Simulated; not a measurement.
Results of a calculation; reference values are marked as such.
Problem. Es+, configuration [Xe] 4f14 5d10 5f11 6s1.75 6p6 7s1.25 (fractional occupations, a model configuration). Level of theory: Dirac Kohn-Sham, LDA (Slater exchange, Perdew-Wang correlation), spin-unpolarised, spherical densities, finite nucleus; open shells fill j = l - 1/2 first; Fermi nuclear charge, rms radius 5.85 fm (estimated from 0.836 A^(1/3) + 0.57 fm) (a radial shooting solver on a logarithmic mesh with Libxc functionals). Some entries of the table are withheld. Estimate them.

| orbital | occ. | eigenvalue (eV) | <r> (bohr) |
|---|---|---|---|
| 1s1/2 | 2 | -138495.9 | 0.01221 |
| 2s1/2 | 2 | -26623.11 | 0.05035 |
| 2p1/2 | 2 | (1) | 0.04026 |
| 2p3/2 | 4 | (2) | 0.05149 |
| 3s1/2 | 2 | -6878.982 | 0.1316 |
| 3p1/2 | 2 | -6485.594 | 0.1229 |
| 3p3/2 | 4 | -5184.150 | 0.1430 |
| 3d3/2 | 4 | -4559.647 | 0.1227 |
| 3d5/2 | 6 | -4307.403 | 0.1285 |
| 4s1/2 | 2 | -1828.739 | 0.2841 |
| 4p1/2 | 2 | -1645.549 | 0.2809 |
| 4p3/2 | 4 | -1293.637 | 0.3196 |
| 4d3/2 | 4 | -1002.513 | 0.3134 |
| 4d5/2 | 6 | -939.6613 | 0.3245 |
| 4f5/2 | 6 | (3) | 0.3077 |
| 4f7/2 | 8 | (4) | 0.3130 |
| 5s1/2 | 2 | -424.1570 | 0.5784 |
| 5p1/2 | 2 | -348.6222 | (5) |
| 5p3/2 | 4 | -257.7639 | (6) |
| 5d3/2 | 4 | (7) | 0.7427 |
| 5d5/2 | 6 | (8) | 0.7709 |
| 6s1/2 | 1.75 | -65.8345 | 1.278 |
| 6p1/2 | 2 | -43.4331 | 1.425 |
| 6p3/2 | 4 | -29.4527 | 1.704 |
| 5f5/2 | 6 | -13.4980 | 1.128 |
| 5f7/2 | 5 | -11.6961 | 1.172 |
| 7s1/2 | 1.25 | (9) | (10) |

Solution. 
(1) 2p1/2 eigenvalue (eV): -25784.33
(2) 2p3/2 eigenvalue (eV): -20241.12
(3) 4f5/2 eigenvalue (eV): -555.6418
(4) 4f7/2 eigenvalue (eV): -538.2942
(5) 5p1/2 <r> (bohr): 0.5959
(6) 5p3/2 <r> (bohr): 0.6775
(7) 5d3/2 eigenvalue (eV): -146.8660
(8) 5d5/2 eigenvalue (eV): -133.4072
(9) 7s1/2 eigenvalue (eV): -10.1289
(10) 7s1/2 <r> (bohr): 3.454

Cost: the run behind this took 0.22 s (wall time) on one thread (processor not recorded).
